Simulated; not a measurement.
All-electron atom: U71+ in [Ar] 3d3. Calculated with a radial shooting solver on a logarithmic mesh with Libxc functionals: scalar-relativistic Kohn-Sham, LB94 model potential, spin-polarised, spherical densities, finite nucleus; open shells are filled with parallel spins first (spin-orbit coupling, left out, can overturn this in heavy ions); Fermi nuclear charge, rms radius 5.8571 fm.

Unscreened Slater integrals over Kohn-Sham orbitals (cm^-1). They are taken over the spin-up orbitals.

F0(3d,3d): 1547600
F2(3d,3d): 800420
F4(3d,3d): 517920
F0(3d,3p): 1438500
F2(3d,3p): 689090
G1(3d,3p): 731760
G3(3d,3p): 491320
F0(3d,3s): 1450000
G2(3d,3s): 596320
F0(3d,2p): 1956800
F2(3d,2p): 595620
G1(3d,2p): 564180
G3(3d,2p): 324800
F0(3p,3p): 1377300
F2(3p,3p): 685160
F0(3p,3s): 1383800
G1(3p,3s): 901340
F0(3p,2p): 1828500
F2(3p,2p): 468320
G0(3p,2p): 189860
G2(3p,2p): 209440
F0(3s,3s): 1393800
F0(3s,2p): 1819700
G1(3s,2p): 191870
F0(2p,2p): 3781700
F2(2p,2p): 1775900

Derived for the open shells (J is the average intra-shell exchange parameter used in DFT+U). 3d: Racah B = F2/49 - 5 F4/441 = 10460 cm^-1, C = 35 F4/441 = 41110 cm^-1, C/B = 3.93, F4/F2 = 0.647, J = (F2 + F4)/14 = 94170 cm^-1.

The run behind this needed 0.14 s of wall time on one thread (processor not recorded).
